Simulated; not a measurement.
Am+, 94 electrons, occupied as [Hg] 5f7 6p5.5 7s1 6f0.5 (fractional occupations, a model configuration). Calculated with a radial shooting solver on a logarithmic mesh with Libxc functionals: scalar-relativistic Kohn-Sham, PBEsol, spin-polarised, spherical densities, point nucleus; open shells are filled with parallel spins first (spin-orbit coupling, left out, can overturn this in heavy ions).

Normalised radial functions P(r) = r R(r), r in bohr:

| r | 6p up | 5f up |
|---|---|---|
| 0.001785 | 0.0062 | 0.0000 |
| 0.002129 | 0.0081 | 0.0000 |
| 0.002538 | 0.0107 | 0.0000 |
| 0.003027 | 0.0140 | 0.0000 |
| 0.003609 | 0.0184 | 0.0000 |
| 0.004269 | 0.0236 | 0.0000 |
| 0.005091 | 0.0307 | 0.0000 |
| 0.006071 | 0.0395 | 0.0000 |
| 0.007239 | 0.0505 | 0.0000 |
| 0.008563 | 0.0632 | 0.0001 |
| 0.01021 | 0.0790 | 0.0002 |
| 0.01218 | 0.0970 | 0.0003 |
| 0.01452 | 0.1167 | 0.0006 |
| 0.01731 | 0.1366 | 0.0011 |
| 0.02048 | 0.1536 | 0.0019 |
| 0.02442 | 0.1661 | 0.0034 |
| 0.02912 | 0.1683 | 0.0062 |
| 0.03473 | 0.1549 | 0.0109 |
| 0.04108 | 0.1228 | 0.0184 |
| 0.04898 | 0.0662 | 0.0310 |
| 0.05841 | -0.0119 | 0.0510 |
| 0.06965 | -0.1014 | 0.0812 |
| 0.08305 | -0.1830 | 0.1245 |
| 0.09825 | -0.2284 | 0.1799 |
| 0.1172 | -0.2153 | 0.2518 |
| 0.1397 | -0.1257 | 0.3323 |
| 0.1666 | 0.0282 | 0.4087 |
| 0.1971 | 0.1916 | 0.4599 |
| 0.235 | 0.3092 | 0.4673 |
| 0.2802 | 0.3033 | 0.4051 |
| 0.3341 | 0.1475 | 0.2609 |
| 0.3984 | -0.1122 | 0.0403 |
| 0.4713 | -0.3549 | -0.2176 |
| 0.562 | -0.4793 | -0.4955 |
| 0.6701 | -0.3889 | -0.7319 |
| 0.7991 | -0.0949 | -0.8855 |
| 0.9453 | 0.2821 | -0.9383 |
| 1.127 | 0.6439 | -0.9025 |
| 1.344 | 0.8634 | -0.7979 |
| 1.603 | 0.8991 | -0.6555 |
| 1.911 | 0.7803 | -0.5033 |
| 2.261 | 0.5880 | -0.3679 |
| 2.696 | 0.3762 | -0.2481 |
| 3.215 | 0.2053 | -0.1554 |
| 3.833 | 0.0938 | -0.0891 |
| 4.535 | 0.0367 | -0.0473 |
| 5.407 | 0.0109 | -0.0214 |
| 6.448 | 0.0024 | -0.0082 |
| 7.689 | 0.0004 | -0.0026 |
| 9.168 | 0.0000 | -0.0007 |
| 10.85 | 0.0000 | -0.0001 |
| 12.93 | 0.0000 | 0.0000 |
| 15.42 | 0.0000 | 0.0000 |
| 18.39 | 0.0000 | 0.0000 |
| 21.75 | 0.0000 | 0.0000 |
| 25.94 | 0.0000 | 0.0000 |
| 30.93 | 0.0000 | 0.0000 |

6p up: eigenvalue -34.090 eV, 4 radial nodes at r = 0.0570, 0.162, 0.371, 0.835 bohr, <r> = 1.71 bohr, 90 % of the charge inside 2.47 bohr. 5f up: eigenvalue -14.064 eV, 1 radial node at r = 0.410 bohr, <r> = 1.30 bohr, 90 % of the charge inside 2.10 bohr.

Cost: the run behind this needed 0.47 s on one thread (processor not recorded).
